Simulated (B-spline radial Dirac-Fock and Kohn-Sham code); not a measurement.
# X-ray scattering factor of No⁸⁵⁺

System: the No⁸⁵⁺ ion, configuration [Ne] 3s2 3p5.

Input of the calculation (task.json; shells as n, l, electrons):

```json
{"items": [{
  "Z": 102,
  "q": 85,
  "cfg": [[1, 0, 2], [2, 0, 2], [2, 1, 6], [3, 0, 2], [3, 1, 5]],
  "A": 259,
  "rrms": 5.8989,
  "do": ["scatter"],
  "s": [0.0, 0.05, 0.1, 0.15, 0.2, 0.25, 0.3, 0.35, 0.4, 0.45, 0.5, 0.6, 0.7, 0.8, 0.9, 1.0, 1.1, 1.2, 1.4, 1.6, 1.8, 2.0, 2.5, 3.0, 3.5, 4.0, 5.0, 6.0],
  "pz": [0, 0.1, 0.14, 0.2, 0.28, 0.4, 0.57, 0.81, 1.1, 1.6, 2.3, 3.3, 4.6, 6.6, 9.3, 13.0, 19.0, 26.0, 38.0, 53.0, 75.0],
  "hv_scatter": [1000, 8047.8, 17479.3, 30000, 50000, 100000, 200000, 1000000]
}]}
```

Launch: `python xray_run.py task.json out`

These are calculated numbers from a radial finite-basis atomic code; the model is Dirac-Fock densities. f₀ is the Fourier transform of the spherical electron density, S the Waller-Hartree incoherent function, and s = sin θ/λ. The electron scattering factor follows from the Mott-Bethe formula f_e = 0.023934 Å⁻¹·(Z − f₀)/s².

| s (Å⁻¹) | f₀ | S | f_e (Å) |
| --- | --- | --- | --- |
| 0 | 17.000 | 0.000 | – |
| 0.05 | 16.997 | 0.003 | 813.781 |
| 0.1 | 16.990 | 0.012 | 203.464 |
| 0.15 | 16.977 | 0.027 | 90.442 |
| 0.2 | 16.959 | 0.049 | 50.884 |
| 0.25 | 16.935 | 0.076 | 32.575 |
| 0.3 | 16.907 | 0.109 | 22.629 |
| 0.35 | 16.874 | 0.148 | 16.632 |
| 0.4 | 16.836 | 0.192 | 12.740 |
| 0.45 | 16.793 | 0.242 | 10.071 |
| 0.5 | 16.744 | 0.298 | 8.162 |
| 0.6 | 16.634 | 0.425 | 5.675 |
| 0.7 | 16.505 | 0.572 | 4.176 |
| 0.8 | 16.359 | 0.738 | 3.203 |
| 0.9 | 16.195 | 0.921 | 2.535 |
| 1 | 16.016 | 1.120 | 2.058 |
| 1.1 | 15.821 | 1.332 | 1.705 |
| 1.2 | 15.613 | 1.557 | 1.436 |
| 1.4 | 15.160 | 2.035 | 1.060 |
| 1.6 | 14.666 | 2.542 | 0.817 |
| 1.8 | 14.140 | 3.063 | 0.649 |
| 2 | 13.593 | 3.590 | 0.529 |
| 2.5 | 12.192 | 4.870 | 0.344 |
| 3 | 10.843 | 6.038 | 0.242 |
| 3.5 | 9.634 | 7.064 | 0.180 |
| 4 | 8.607 | 7.950 | 0.140 |
| 5 | 7.102 | 9.366 | 0.091 |
| 6 | 6.133 | 10.438 | 0.064 |

f₀ starts at the number of electrons, 17, and has fallen to half at s ≈ 4.07 Å⁻¹. The sum of ⟨r²⟩ over the electrons is 0.1405 bohr². For an ion f_e diverges as s goes to zero, because of the net charge.
